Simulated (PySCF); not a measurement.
## NMR data sheet: C$_{7}$H$_{10}$N$_{2}$Si

```yaml
Formula: C7H10N2Si
SMILES: C=Cc1nncc(C)c1[SiH3]
Point_group_of_the_computed_structure: C1
Degrees_of_unsaturation: 5
Carbon_signals: 7
Proton_signals: 6
```

Atoms are numbered as in `[CH2:1]=[CH:2][c:3]1[n:4][n:5][cH:6][c:7]([CH3:8])[c:9]1[SiH3:10]`. Hydrogens are named by the atom that carries them. Ha(C1) is cis to C3; Hb(C1) is trans to C3.

Computed data (PySCF): PBE0-D3(BJ)/def2-SVP structure, shielding tensors at CAM-B3LYP/pcSseg-1 (GIAO). Relativity neglected, one computed conformer, gas phase, equivalent nuclei averaged.

Shifts are taken against calculated references (same method and geometry level): TMS for ¹H, ¹³C, ²⁹Si; ¹⁵N against NH3.

| carbon | δC, type | δH (multiplicity) | HMBC from (2–3 bonds) | span of the C tensor (ppm) |
| --- | --- | --- | --- | --- |
| C1 | 135.1, CH2 | Ha(C1) 7.92 (m); Hb(C1) 6.06 (m) | H(C2) | 246 |
| C2 | 142.4, CH | 6.79 (m) | Ha(C1), Hb(C1) | 222 |
| C3 | 166.4, C | – | Ha(C1), H(C2), Hb(C1), H(Si10) | 264 |
| C6 | 158.7, CH | 8.91 (s) | H(C8) | 231 |
| C7 | 150.2, C | – | H(C6), H(Si10), H(C8) | 269 |
| C8 | 22.7, CH3 | 2.36 (s) | H(C6) | 32 |
| C9 | 130.8, C | – | H(C6), H(C2), H(Si10), H(C8) | 225 |

Other nuclei:
```json
{"atoms": "H(Si10)", "nucleus": "¹H", "environment": "hydrogen on a silicon bonded to C", "δ (ppm)": "4.45", "σ (ppm)": "26.88"}
{"atoms": "Si10", "nucleus": "²⁹Si", "environment": "silicon bonded to C, 3 H", "δ (ppm)": "-84.0", "σ (ppm)": "427.4"}
{"atoms": "N5", "nucleus": "¹⁵N", "environment": "pyridine-type ring nitrogen", "δ (ppm)": "486.5", "σ (ppm)": "-219.2"}
{"atoms": "N4", "nucleus": "¹⁵N", "environment": "pyridine-type ring nitrogen", "δ (ppm)": "456.9", "σ (ppm)": "-189.6"}
```

1. Carbon types of the structure: 3 × C, 2 × CH, 1 × CH2, 1 × CH3, leaving 3 H on heteroatoms.
2. δC 158.7: aromatic CH next to a ring nitrogen; the adjacent pyridine-type nitrogen withdraws density from it.
3. δC 150.2, 130.8: substituted aromatic carbon.
4. δC 142.4: alkene CH; the olefinic region.
5. δC 135.1: terminal =CH2 carbon; an sp2 carbon of a C=C bond.
6. δH 8.91: hydrogen on an aromatic CH next to a ring nitrogen; ring current plus the neighbouring ring nitrogen.

Shifts are as computed, not scaled to solution data. Of 1328 compounds with measured shifts, 309 miss one by over three times the rms of a fit or turn the order of signals round; such compounds aren't used in these exercises. Signals without a measured value on file couldn't be tested in this way. Experimental scales use liquid or dissolved standards, which lie at an offset from isolated NH3 (liquid NH3: subtract about 20 ppm). Unscaled 15N shifts of sp2 nitrogen often come out too high even then, by a few to some tens of ppm. No couplings were computed; multiplicities are counted from neighbouring protons, with m where these are inequivalent, close in shift, in a saturated or five-membered ring or joined by F or P, and br s for small geminal =CH2 splittings.

Run time: the CAM-B3LYP/pcSseg-1 NMR shielding run behind this (20 atoms in its input) took 50 s on one thread of Arm Neoverse V2, with a peak memory of 1.3 GiB. The host was shared, so the time is rough.
